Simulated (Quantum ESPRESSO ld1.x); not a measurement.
The numbers below are computed, except where a source is named.
Question: These are the eigenvalues of the occupied orbitals of an atom or ion with whole-number occupations (eV). Level of theory: Dirac Kohn-Sham, BLYP, spin-unpolarised, spherical densities, point nucleus (ld1.x of Quantum ESPRESSO 7.5).

1s1/2: -93313.5
2s1/2: -16981.4
2p1/2: -16328.3
2p3/2: -13870.5
3s1/2: -4262.33
3p1/2: -3967.54
3p3/2: -3415.13
3d3/2: -2934.89
3d5/2: -2818.23
4s1/2: -1133.12
4p1/2: -1004.39
4p3/2: -867.018
4d3/2: -658.306
4d5/2: -632.629
4f5/2: -360.915
4f7/2: -354.862
5s1/2: -349.541
5p1/2: -302.774
5p3/2: -272.843
5d3/2: -203.174
5d5/2: -198.545

Which element is it, and in what charge state? The configuration may be excited. Open shells, if any, are shared by 2j + 1.

Answer: Z = 84, polonium, charge +11: Po11+ in [Xe] 4f14 5d5. The list shows which subshells hold electrons but not how many an open one holds; the 1s level, -3429.2 hartree, gives Z - s = 82.8 by -(Z - s)^2/2, which with screening and relativity narrows Z to a few neighbours, and the depths of the outer levels then fix element, charge and occupations together.

The run behind this took 1.3 s of wall time on one thread (processor not recorded).
